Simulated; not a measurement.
Bi II, 82 electrons, occupied as [Hg] 6p2. All-electron calculation, Dirac Kohn-Sham, PBE, spin-unpolarised, spherical densities, finite nucleus; open shells fill j = l - 1/2 first; Fermi nuclear charge, rms radius 5.5211 fm. Program: a radial shooting solver on a logarithmic mesh with Libxc functionals.

Radial electron density D(r) = 4 pi r^2 rho(r):

```
   r/bohr * D(r) (the largest magnitude, 155, reaches the edge; | marks zero)
0.0008181 |   *
  0.00096 |    *
 0.001118 |     *
 0.001301 |      *
 0.001515 |        *
 0.001763 |         *
 0.002069 |            *
 0.002409 |              *
 0.002804 |                 *
 0.003265 |                     *
 0.003801 |                        *
  0.00446 |                            *
 0.005192 |                                *
 0.006045 |                                   *
 0.007037 |                                       *
 0.008258 |                                         *
 0.009614 |                                          *
  0.01119 |                                          *
  0.01303 |                                         *
  0.01517 |                                        *
   0.0178 |                                      *
  0.02072 |                                     *
  0.02412 |                                      *
  0.02808 |                                         *
  0.03269 |                                             *
  0.03837 |                                                  *
  0.04466 |                                                      *
    0.052 |                                                      *
  0.06053 |                                                   *
  0.07047 |                                              *
   0.0827 |                                           *
  0.09627 |                                            *
   0.1121 |                                                *
   0.1305 |                                                   *
   0.1519 |                                                 *
   0.1782 |                                         *
   0.2075 |                                 *
   0.2416 |                             *
   0.2812 |                               *
   0.3274 |                                  *
   0.3842 |                                 *
   0.4473 |                          *
   0.5207 |                  *
   0.6062 |            *
   0.7057 |          *
   0.8281 |        *
   0.9641 |       *
    1.122 |     *
    1.307 |    *
    1.533 |  *
    1.785 | *
    2.078 |*
    2.419 |*
    2.816 |*
    3.305 *
    3.848 *
    4.479 *
    5.214 *
     6.07 *
    7.124 *
    8.293 *
```

D(r) has 4 maxima, at r = 0.0106, 0.0488, 0.135, 0.346 bohr, and minima at 0.0209, 0.0868, 0.245 bohr, inside which lie 2.04, 11.06, 30.08 electrons.

The run behind this needed 0.17 s on one thread (processor not recorded).
